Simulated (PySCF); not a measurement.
From one molecule to another.

First species: C₈H₁₂.
InChI=1S/C8H12/c1-2-7(3-1)6-8-4-5-8/h6-7H,1-5H2

Second species: C₈H₁₂.
SMILES: `C=CC(=C)C1CCC1`

Levels: PBE0/def2-SVPD for dipole moment, HOMO energy, LUMO energy, HOMO–LUMO gap, static isotropic polarisability and electronic spatial extent ⟨r²⟩ about the centre of nuclear charge; TDDFT PBE0/def2-SVPD for lowest singlet excitation; TDA PBE0/def2-SVPD for lowest triplet excitation (Tamm–Dancoff); GFN2-xTB for rotational constant A and rotational constant C. Geometries: GFN2-xTB. All species are isolated and taken at one optimised geometry, non-relativistic unless stated. Electronic properties by PySCF.

Dipoles, sizes and rotational constants follow the conformer. The torsions of the flexible species, by atom-mapped SMILES:
- `[CH:1](=[C:2]1[CH2:3][CH2:4]1)[CH:5]1[CH2:6][CH2:7][CH2:8]1`: C2–C1–C5–C6 129°
- `[CH2:1]=[CH:2][C:3](=[CH2:4])[CH:5]1[CH2:6][CH2:7][CH2:8]1`: C1–C2–C3–C4 -168°, C2–C3–C5–C6 59°

Which of the two has the higher HOMO energy, and by how much?

The second: -6.70 eV against -6.92 eV, a difference of 0.22 eV.

Which of the two has the higher dipole moment, and by how much?

The second: 0.34 D against 0.23 D, a difference of 0.11 D.

Which of the two has the higher S1 energy, and by how much?

The first: 6.60 eV against 5.74 eV, a difference of 0.86 eV.

Which of the two has the higher T1 energy, and by how much?

The first: 4.31 eV against 3.26 eV, a difference of 1.05 eV.

Which has the higher ⟨r²⟩?

The first: 1337 bohr² against 1069 bohr², a difference of 268 bohr².

Which has the higher HOMO–LUMO gap?

The first: 7.22 eV against 5.97 eV, a difference of 1.25 eV.

Which has the higher rotational constant C?

The second: 1.177 GHz against 0.929 GHz, a difference of 0.248 GHz.

Which has the higher LUMO energy?

The first: 0.30 eV against -0.73 eV, a difference of 1.03 eV.

On the first: S1 lies 0.62 eV below the HOMO–LUMO gap; its leading configuration is HOMO−1→LUMO, weight 0.94. No computed singlet falls in the visible range (750 to 380 nm, 1.65 to 3.26 eV); S1 lies 3.34 eV above its blue end.

On the second: The 6 singlets span 5.74 to 6.88 eV, and their oscillator strengths add up to 0.52. The polarisability is 13.99 Å³ as a volume (1 au = 0.148185 Å³), or 1.57 au for each of the 60 electrons.

Run times: of two timed runs behind this (TDDFT PBE0/def2-SVPD; inputs of 20 atoms), the shorter took 54 s of wall time and the longer 60 s, on one thread of Arm Neoverse V1 or Arm Neoverse V2. The hosts were shared with other jobs.
